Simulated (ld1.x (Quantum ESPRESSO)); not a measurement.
## Plane-wave convergence, TM potential for La (Z = 57)

lanthanum, norm-conserving Troullier–Martins (Kleinman–Bylander form), made with ld1.x (Quantum ESPRESSO) 7.5 (PBE, scalar-relativistic). Core [Kr] 4d10, reference 4f0 5s2 5p6 5d1 6s2 6p0. Waves: 5p (bound): rc 1.90 bohr; 5d (bound): rc 2.30 bohr; 4f (bound, empty): rc 1.55 bohr; 5s (bound): rc 2.15 bohr. Local part: the s channel. Core correction: Bessel-smoothed model core inside 0.95 bohr.

Occupied shells without a wave of their own: 6s. They enter only through the test configuration that unscreens the potential, and ld1.x also counts them in the model core charge.

The pseudo-atom Hamiltonian at the reference potential is diagonalised in spherical Bessel functions j_l(qr) that vanish at 20 bohr, with q² up to the cutoff. All-electron valence levels (Ry): 5p -1.6464, 6p -0.0993, 5d -0.2271, 4f -0.3194, 5s -2.8609, 6s -0.2704.

**Question.** How do the lowest levels (Ry) of each channel move with the cutoff, and are there ghosts?

**Answer.**

| cutoff (Ry) | p #1 | p #2 | d #1 | f #1 | s #1 | s #2 | Σ f·Δε (mRy) |
| --- | --- | --- | --- | --- | --- | --- | --- |
| 8 | -1.5836 | -0.0958 | -0.2135 | 0.0887 | -2.7363 | -0.2791 | 670.5 |
| 12 | -1.5896 | -0.0964 | -0.2264 | 0.0887 | -2.8267 | -0.2873 | 424.6 |
| 18 | -1.6255 | -0.0986 | -0.2269 | 0.0887 | -2.8512 | -0.2935 | 147.3 |
| 25 | -1.6433 | -0.1001 | -0.2271 | 0.0886 | -2.8529 | -0.2939 | 36.1 |
| 40 | -1.6449 | -0.1003 | -0.2271 | 0.0886 | -2.8605 | -0.2945 | 10.0 |
| 50 | -1.6461 | -0.1004 | -0.2271 | 0.0886 | -2.8606 | -0.2946 | 2.7 |
| 60 | -1.6463 | -0.1004 | -0.2271 | 0.0885 | -2.8608 | -0.2946 | 0.7 |
| 80 | -1.6464 | -0.1004 | -0.2271 | 0.0334 | -2.8608 | -0.2946 | 0.2 |
| 400 | -1.6464 | -0.1004 | -0.2271 | -0.3194 | -2.8609 | -0.2946 | 0.0 |

Result: no extra level below or beside the all-electron valence levels (p, d, f, s tested); 10 mRy is reached at 45 Ry and 1 mRy at 60 Ry.

The cutoffs count occupied waves only; the empty 4f level needs 140 Ry at the loose tolerance. The potential misses its own reference levels by up to 0.3 eV. ld1.x takes every shell without a wave as core, so the model core holds the 6s electrons as well and exchange and correlation see them twice. This cancels in the reference configuration, but the file is broken for other ones, and its errors say nothing about a proper core correction. 1 of 7 tests not solved or not reliable.

Cost: the run behind this took 7 s on one thread (processor not recorded).
